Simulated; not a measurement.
Consider the formal exchange of groups at a C–Ga bond: `[CH3][Ga]([F])[SiH3]` + `C[O][GeH]([OH])[Cl]` → `C[O][Ge]([CH3])([OH])[Cl]` + `[F][GaH][SiH3]`.

Calculated with an electronic-structure code (gas phase, PBE0-D4/def2-TZVP geometries, no zero-point term in ΔE). CBS: MP2 limit from def2 TZ/QZ plus the TZ coupled-cluster correction, frozen cores. DFT in def2-TZVPP. For Ga, Ge outer-core shells are correlated without core-valence functions, which leaves a few kJ/mol of doubt a bond. Scalar relativity is left out up to krypton. Each species was taken in one conformer, which may not be the lowest.

`[CH3][Ga]([F])[SiH3]`:

Cartesian coordinates in Å:
```
C 1.547 0.744 -1.046
Ga 0.116 -0.452 -0.449
F 0.004 -1.931 -1.419
Si -1.524 -0.352 1.313
H 2.286 0.184 -1.621
H 2.035 1.236 -0.204
H 1.127 1.522 -1.690
H -2.569 -1.395 1.157
H -0.847 -0.543 2.627
H -2.175 0.987 1.333
```

`C[O][GeH]([OH])[Cl]`:

```xyz
10

C    -0.193    1.639   -0.186
O    -0.738    0.347   -0.016
Ge    0.284   -1.019    0.409
O    -0.716   -2.447    0.255
Cl    1.904   -1.065   -1.008
H     0.232    2.029    0.746
H    -1.006    2.300   -0.494
H     0.582    1.655   -0.959
H     0.858   -0.974    1.823
H    -1.208   -2.466   -0.571
```

`C[O][Ge]([CH3])([OH])[Cl]`:

```xyz
13

C     0.701    1.244   -1.686
O     0.793    0.833   -0.339
Ge   -0.227   -0.462    0.270
C     0.112   -0.667    2.146
O    -1.925   -0.105   -0.062
Cl    0.218   -2.248   -0.871
H    -0.311    1.579   -1.940
H     0.990    0.441   -2.373
H     1.387    2.081   -1.825
H    -0.229    0.229    2.666
H     1.181   -0.798    2.309
H    -0.427   -1.535    2.524
H    -2.261   -0.592   -0.819
```

`[F][GaH][SiH3]`:

Z-matrix (Å, degrees):
```
Si
Ga 1 2.406
H 1 1.487 2 109.6
H 1 1.487 2 109.4 3 119.3
H 1 1.487 2 111.2 3 -120.5
F 2 1.766 1 112.7 3 -56.8
H 2 1.565 1 135.0 3 123.4
```

| species | ωB97X-V energy (Eh) |
| --- | --- |
| `[CH3][Ga]([F])[SiH3]` | -2355.75562 |
| `C[O][GeH]([OH])[Cl]` | -2728.63081 |
| `C[O][Ge]([CH3])([OH])[Cl]` | -2767.96809 |
| `[F][GaH][SiH3]` | -2316.42347 |

(1) Work out ΔE.

Largest T1 diagnostic among the species: 0.014.

Results:

(1) ΔE = (-2767.96809) + (-2316.42347) − (-2355.75562) − (-2728.63081) = -0.00513 Eh = -13.5 kJ/mol. CCSD(T)/CBS gives -10.4 kJ/mol.

The D4 term adds −3.8 kJ/mol with B3LYP and −2.2 kJ/mol with PBE0; it sums over pairs of atoms, weighted by their polarisabilities, and B3LYP, whose exchange is more repulsive, gets the larger term.

B3LYP here is the variant with VWN-RPA as its local correlation; programs differ in this.

Wall times of runs on species here (7 to 13 atoms): PBE0-D4/def2-TZVPP single point (4 runs), 1.5 to 7.5 s each on 2 to 4 threads, plus one NVIDIA H100 GPU for one of the runs; wB97X-V/def2-TZVPP single point (4 runs), 4 to 10 s each on 2 to 4 threads, plus one NVIDIA H100 GPU for one of the runs; PBE0-D4/def2-TZVP relaxation (4 runs), 13 to 48 s each on 2 to 4 threads, plus one NVIDIA H100 GPU for one of the runs; CCSD(T)/def2-TZVPP single point (4 runs), 9 s to 3.6 min each on 2 to 4 threads, plus one NVIDIA H100 GPU for one of the runs; PBE0-D4/def2-TZVP vibrational analysis (3 runs), 50 s to 3.1 min each on 4 threads. They ran on AMD EPYC 7R13 or Intel Xeon Platinum 8259CL (where recorded). Some hosts and some GPUs were shared, so the times are rough. The program was a development build.
